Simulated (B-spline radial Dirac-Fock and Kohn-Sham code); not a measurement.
## Energy-loss ionisation edge O6 of Hs

System: the Hs atom, [Rn] 5f14 6d6 7s2 (predicted ground configuration). Model: the first Born approximation with generalised oscillator strengths from a Dirac-Hartree-Slater potential (longitudinal and transverse terms; continuum final states only, so no white lines or fine structure). Program: a radial finite-basis atomic code. The edge is taken at 54.02 eV (orbital energy of the model).

Edge shape dσ/dE in barn per eV:

```
E − edge (eV)  60 kV, 10 mrad  60 kV, 20 mrad  200 kV, 5 mrad
            1             718             843             344
            3             757             898             363
            6             760             918             365
           10             739             925             354
           15             728             949             349
           20             767            1010             369
           30            1100            1380             539
           40            1770            2150             874
           50            2570            3130            1280
           65            3780            4670            1900
           80            4270            5400            2170
          100            3110            4070            1590
          125            1350            1850             697
          150             493             717             257
          200            63.0             116            32.4
          250            12.5            33.0            5.98
          300            10.0            23.6            5.13
```

For the first setting the maximum lies 80 eV above the edge, a delayed edge: the centrifugal barrier keeps slow electrons of high angular momentum away from the core. The intensity 300 eV above the edge is 0.23 % of the maximum.

Values without a named source are computed, but for edge energies of neutral atoms, which are taken from tables.
